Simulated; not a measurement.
Reactions of `CB1N=C1C`.

Gas-phase electronic energies from the program, PBE0-D4/def2-TZVP geometries. CCSD(T)/CBS is the MP2 limit (def2-TZVPP, def2-QZVPP) plus CCSD(T) − MP2 in def2-TZVPP, frozen cores. This one scheme is used for every species. DFT in def2-TZVPP. def2 core potentials past Kr. For Br, In, Se outer-core shells are correlated without core-valence functions, which leaves a few kJ/mol of doubt a bond. Scalar relativity is left out up to krypton. Each species was taken in one conformer, which may not be the lowest.

```json
{"reaction": "`CB1N=C1C` + `[OH][In]([Cl])[Br]` → `C[O][In]([Cl])[Br]` + `CB1C=N1`", "CCSD(T)/CBS(def2) (eV)": "0.99"}
{"reaction": "`CB1N=C1C` + `OB(O)Cl` → `COB(O)Cl` + `CC1=NB1`", "CCSD(T)/CBS(def2) (eV)": "1.08"}
{"reaction": "`CB1N=C1C` → `BN=C1CC1`", "CCSD(T)/CBS(def2) (eV)": "?"}
{"reaction": "`CB1N=C1C` + `N#CC[SeH]` → `C[Se]CC#N` + `CC1=NB1`", "CCSD(T)/CBS(def2) (eV)": "?"}
{"reaction": "`CB1N=C1C` + H₂ → `CB1C=N1` + CH₄", "CCSD(T)/CBS(def2) (eV)": "-0.35"}
{"reaction": "`CB1N=C1C` → `BNC=C=C`", "CCSD(T)/CBS(def2) (eV)": "0.50"}
{"reaction": "`CB1N=C1C` + H₂ → `CC1=NB1` + CH₄", "CCSD(T)/CBS(def2) (eV)": "-0.17"}
```

Q: Fill in the missing values. (Best estimate.)

A: Computed: `CB1N=C1C` → `BN=C1CC1`: +1.01 eV; `CB1N=C1C` + `N#CC[SeH]` → `C[Se]CC#N` + `CC1=NB1`: +0.40 eV.

Largest T1 diagnostic: 0.015, for `BN=C1CC1`.

Wall-clock times of runs on species here (2 to 11 atoms): PBE0-D4/def2-TZVPP single point (13 runs), 0.05 to 10 s each on 2 to 4 threads; PBE0-D4/def2-TZVP vibrational analysis (11 runs), 0.15 s to 4.4 min each on 2 to 4 threads, plus one NVIDIA H100 GPU for one of the runs. They ran on various AMD EPYC, Arm Neoverse and Intel Xeon processors (where recorded). Some hosts and some GPUs were shared with other jobs. The program was a development build.
